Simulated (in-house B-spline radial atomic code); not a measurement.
A calculation on the radon ion Rn³⁺: its settings, and results tabulated from the run. Method: scalar-relativistic (X2C) LC-wPBE, spin-polarised, spherical fractional occupations, Fermi nucleus of rms radius 5.6915 fm. Calculated with an all-electron radial atomic-structure program (B-spline basis).

Command:
```bash
python run_scf.py task.json out
```
Settings (nuclear radius in fm, mass in u):
```
Z                86
configuration    [Xe] 4f14 5d10 6s2 6p3
hamiltonian      x2c
method           lc_wpbe
spin_polarised   True
nucleus          fermi
rms_radius       5.6915
atomic_mass      222.01758
speed_of_light   137.035999084
```

Output (hartree, bohr):
```
 radial grid: 77 intervals, B-splines of order 8, outer radius 51.8919 bohr

 iter        energy (Eh)    residual
    1      -23558.394398    1.07e+00
    2      -23560.252442    8.33e-02
    3      -23560.354398    3.22e-02
    4      -23560.364702    1.41e-02
    5      -23560.366142    2.53e-03
    6      -23560.366286    4.05e-04
    7      -23560.366290    8.28e-05
    8      -23560.366290    2.18e-05
    9      -23560.366290    2.71e-06
   10      -23560.366290    3.83e-07

 total energy                    -23560.36629
 kinetic                           27949.7936
 electron-nucleus                 -59985.5115
 Hartree                            8904.3082
 exact exchange                      -18.2765
 exchange-correlation               -410.6801

 orbital      occ     eigenvalue          <r>       <r^2>       <1/r>       r_max
 1s up      1.000     -3609.1545    0.0141433 0.000285809     123.894    0.008084
 1s down    1.000     -3609.1514    0.0141433 0.000285808     123.894    0.008084
 2s up      1.000      -658.1660    0.0623043  0.00466803     29.3741     0.05321
 2s down    1.000      -658.1649    0.0623043  0.00466803     29.3741     0.05321
 2p up      3.000      -561.8554    0.0572534   0.0040302     22.6474     0.04413
 2p down    3.000      -561.8531    0.0572535  0.00403021     22.6473     0.04413
 3s up      1.000      -162.5015     0.162534   0.0303787     10.4601      0.1509
 3s down    1.000      -162.4997     0.162534   0.0303786       10.46      0.1509
 3p up      3.000      -135.1045     0.164907   0.0316619     8.70023      0.1514
 3p down    3.000      -135.1024     0.164907   0.0316618      8.7002      0.1514
 3d up      5.000      -107.2815     0.150517   0.0265082     7.96097      0.1238
 3d down    5.000      -107.2796     0.150517   0.0265081     7.96098      0.1238
 4s up      1.000       -39.7984     0.356615    0.143689     4.38104      0.3381
 4s down    1.000       -39.7955      0.35661    0.143683     4.38101      0.3381
 4p up      3.000       -30.7642      0.38036    0.164501     3.74181      0.3571
 4p down    3.000       -30.7611     0.380345    0.164485     3.74188      0.3571
 4d up      5.000       -20.4012     0.398875    0.183452     3.32624      0.3627
 4d down    5.000       -20.3976     0.398836    0.183413      3.3265      0.3627
 5s up      1.000        -8.7466     0.770419    0.664131     1.84832      0.7216
 5s down    1.000        -8.7376     0.770476    0.664112     1.84784      0.7217
 5p up      3.000        -6.0929     0.869385     0.85012     1.55732      0.7997
 5p down    3.000        -6.0841     0.869116    0.849201     1.55705      0.8002
 4f up      7.000        -9.3145     0.407436     0.19657      2.9494      0.3211
 4f down    7.000        -9.3105     0.407364    0.196494      2.9498      0.3211
 5d up      5.000        -3.0382      1.07508     1.32219       1.224      0.9353
 5d down    5.000        -3.0184       1.0648     1.29319     1.23369      0.9341
 6s up      1.000        -2.1164       1.8046      3.6321    0.725829       1.639
 6s down    1.000        -1.9661      1.76733      3.4901    0.747822       1.608
 6p up      3.000        -1.4718      2.13787     5.10129    0.597743       1.938
```

Run time, properties included: 4.5 s on 1 thread of Arm Neoverse V2, on a shared host.

One-electron X2C: radii and densities carry no picture-change correction, so inner-shell <1/r> comes out high (for 1s by about 2 % at Z = 33, 5 % at 54, 10 % at 75, 30 % at 118) and <r> low.
